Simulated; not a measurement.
Other settings, tried on ZrCp*H3 (C₁₀H₁₈Zr).

```yaml
crystal:
  periodic: [false, false, false]
  atoms:
    - {symbol: Zr, position_ang: [-0.004633, -0.015217, -1.852327]}
    - {symbol: C, position_ang: [-1.518189, -2.232317, 0.484709]}
    - {symbol: C, position_ang: [-0.681501, -1.001428, 0.314683]}
    - {symbol: C, position_ang: [0.749318, -0.951831, 0.306497]}
    - {symbol: C, position_ang: [1.643105, -2.152250, 0.286390]}
    - {symbol: C, position_ang: [1.151730, 0.418421, 0.291417]}
    - {symbol: C, position_ang: [2.549641, 0.950181, 0.368885]}
    - {symbol: C, position_ang: [-0.036357, 1.225470, 0.287149]}
    - {symbol: C, position_ang: [-0.056602, 2.721485, 0.352855]}
    - {symbol: C, position_ang: [-1.162422, 0.347303, 0.300642]}
    - {symbol: C, position_ang: [-2.607559, 0.736377, 0.277914]}
    - {symbol: H, position_ang: [-1.668850, -2.447575, 1.558443]}
    - {symbol: H, position_ang: [-1.044182, -3.113825, 0.030706]}
    - {symbol: H, position_ang: [-2.510045, -2.118248, 0.025212]}
    - {symbol: H, position_ang: [2.687522, -1.877884, 0.084543]}
    - {symbol: H, position_ang: [1.332091, -2.878417, -0.484051]}
    - {symbol: H, position_ang: [1.612318, -2.682710, 1.254513]}
    - {symbol: H, position_ang: [2.681952, 1.848131, -0.252862]}
    - {symbol: H, position_ang: [2.798360, 1.232755, 1.407621]}
    - {symbol: H, position_ang: [3.287119, 0.208828, 0.033076]}
    - {symbol: H, position_ang: [0.725074, 3.170611, -0.277913]}
    - {symbol: H, position_ang: [0.121827, 3.065654, 1.387372]}
    - {symbol: H, position_ang: [-1.019933, 3.131004, 0.020592]}
    - {symbol: H, position_ang: [-2.737016, 1.805926, 0.063282]}
    - {symbol: H, position_ang: [-3.087619, 0.524179, 1.249558]}
    - {symbol: H, position_ang: [-3.169663, 0.171382, -0.484968]}
    - {symbol: H, position_ang: [1.797969, -0.143544, -2.361787]}
    - {symbol: H, position_ang: [-0.828129, 1.591005, -2.370050]}
    - {symbol: H, position_ang: [-1.005315, -1.533479, -2.302092]}
basis:
  gaussian: {orbitals: def2-mTZVPP, point_charges: [{charge: 1.00, position_ang: [7.529, -0.235, 0.324]}]}
magnetization: {spin_polarized: true, initial_magnetization: 2}
hamiltonian: {xc: {name: wPBEh}}
scf: {omitted_lower_state_checks: [starts]}
output: {forces: true}
```

```sh
$ dft run in.yaml --threads 2 --pin off --events-out ev --progress --plain --max-ram 32768MiB --backend cuda --devices 0, --max-vram 18GiB
```

Shortened log:

```
Functional definition: wPBEh
3003 factors; integrals over basis functions are off by at most 1.3e-3 eV
201 factors; integrals over basis functions are off by at most 3.1e-7 eV
mean field evaluation 1: about -11900.5028 eV, gradient 7.5e1 eV
mean field evaluation 2: about -11458.8017 eV, gradient 2.6e2 eV
mean field evaluation 4: about -11919.1142 eV, gradient 4.6e1 eV
mean field evaluation 8: about -11931.1219 eV, gradient 2.2e0 eV
mean field evaluation 16: about -11931.1550 eV, gradient 9.6e-2 eV
mean field evaluation 32: about -11931.1701 eV, gradient 4.3e-3 eV
mean field -11931.17005718 eV, -438.4624123639 hartree, gradient 6.3e-6 eV, S^2 2.010478; 0 other end points of the search recorded, 0 dependent functions left out
reference -11931.17014285 eV, -438.4624155123 hartree; 46, 44 occupied and 267, 269 virtual orbitals, 3003 factors
Total energy: -11931.17014285 eV, -438.4624155123 hartree
Atom 0 at    -0.004633    -0.015217    -1.852327 Å, force    -1.208171    -0.225420     0.341385 eV/Å
Atom 1 at    -1.518189    -2.232317     0.484709 Å, force     0.066743     0.111634    -0.154759 eV/Å
Atom 2 at    -0.681501    -1.001428     0.314683 Å, force    -0.848174     0.441234     0.369656 eV/Å
Atom 3 at     0.749318    -0.951831     0.306497 Å, force     1.320761     0.326962    -0.161112 eV/Å
Atom 4 at     1.643105    -2.152250     0.286390 Å, force    -0.058094    -0.102991     0.096378 eV/Å
Atom 5 at     1.151730     0.418421     0.291417 Å, force     0.179254    -0.336856    -0.114895 eV/Å
Atom 6 at     2.549641     0.950181     0.368885 Å, force     0.144029     0.229488     0.211651 eV/Å
Atom 7 at    -0.036357     1.225470     0.287149 Å, force     0.480724     0.150965     1.098312 eV/Å
Atom 8 at    -0.056602     2.721485     0.352855 Å, force    -0.117679    -0.251041    -0.248765 eV/Å
Atom 9 at    -1.162422     0.347303     0.300642 Å, force    -0.290270    -0.399150    -0.356830 eV/Å
Atom 10 at    -2.607559     0.736377     0.277914 Å, force    -0.174429     0.013520     0.078033 eV/Å
Atom 11 at    -1.668850    -2.447575     1.558443 Å, force     0.053134     0.084505    -0.229326 eV/Å
Atom 12 at    -1.044182    -3.113825     0.030706 Å, force    -0.065941     0.242704     0.112019 eV/Å
Atom 13 at    -2.510045    -2.118248     0.025212 Å, force     0.251171     0.031515     0.126584 eV/Å
Atom 14 at     2.687522    -1.877884     0.084543 Å, force    -0.285642    -0.023588     0.023514 eV/Å
Atom 15 at     1.332091    -2.878417    -0.484051 Å, force     0.082834     0.240584     0.224606 eV/Å
Atom 16 at     1.612318    -2.682710     1.254513 Å, force     0.025665     0.091533    -0.159223 eV/Å
Atom 17 at     2.681952     1.848131    -0.252862 Å, force    -0.076392    -0.266232     0.123177 eV/Å
Atom 18 at     2.798360     1.232755     1.407621 Å, force    -0.033240    -0.081693    -0.164362 eV/Å
Atom 19 at     3.287119     0.208828     0.033076 Å, force    -0.251181     0.094709     0.007077 eV/Å
Atom 20 at     0.725074     3.170611    -0.277913 Å, force    -0.115094    -0.184077     0.132965 eV/Å
Atom 21 at     0.121827     3.065654     1.387372 Å, force    -0.071539    -0.121652    -0.190237 eV/Å
Atom 22 at    -1.019933     3.131004     0.020592 Å, force     0.198501    -0.126581     0.115297 eV/Å
Atom 23 at    -2.737016     1.805926     0.063282 Å, force     0.025399    -0.288400     0.055064 eV/Å
Atom 24 at    -3.087619     0.524179     1.249558 Å, force     0.128875     0.087927    -0.247046 eV/Å
Atom 25 at    -3.169663     0.171382    -0.484968 Å, force     0.171245     0.166038     0.200830 eV/Å
Atom 26 at     1.797969    -0.143544    -2.361787 Å, force     0.377195    -0.063397    -0.011338 eV/Å
Atom 27 at    -0.828129     1.591005    -2.370050 Å, force     0.019422     0.517081    -0.717174 eV/Å
Atom 28 at    -1.005315    -1.533479    -2.302092 Å, force     0.102938    -0.365168    -0.524081 eV/Å
Dipole moment:    -0.667848     0.134800     0.959225 e Å
Checks for a lower state left out: starts
```

It took 16 s on 2 threads of AMD EPYC 7R13 on a shared host and a share (18 GiB) of an NVIDIA H100 80GB HBM3, peak host memory 1.1 GiB.

In the def2 sets Zr takes a core potential; there is no spin–orbit coupling.
